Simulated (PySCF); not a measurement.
Stepwise substitution at one centre (Ga N(CH3)2-I). Isolated molecules, 0 K electronic values unless said otherwise. One relaxed conformer stands for each flexible species; it need not be the lowest. Strings in code marks are SMILES.

Calculation: PBE-D3(BJ)/def2-TZVP // PBE0-D3(BJ)/def2-SVP run with PySCF. All candidates: neutral, multiplicity 1. Excitations are Tamm–Dancoff values on a coarser integration grid. The basis has no diffuse functions, so Rydberg states are missing or too high.

```yaml
T1 excitation (TDA): 2.99 eV
LUMO: -2.41 eV
S1 excitation (TDA): 3.27 eV
```

Question: Name which member has these values.
A. `C[N](C)[Ga]([I])[I]` (C–N–Ga–I torsion 0°)
B. `[I][Ga]([I])[I]`
C. `C[N](C)[Ga]([N](C)C)[N](C)C`

Answer: A, `C[N](C)[Ga]([I])[I]` (C–N–Ga–I torsion 0°). The others give `[I][Ga]([I])[I]`: 3.20 eV, -3.31 eV, 3.48 eV; `C[N](C)[Ga]([N](C)C)[N](C)C`: 3.89 eV, -0.50 eV, 4.10 eV
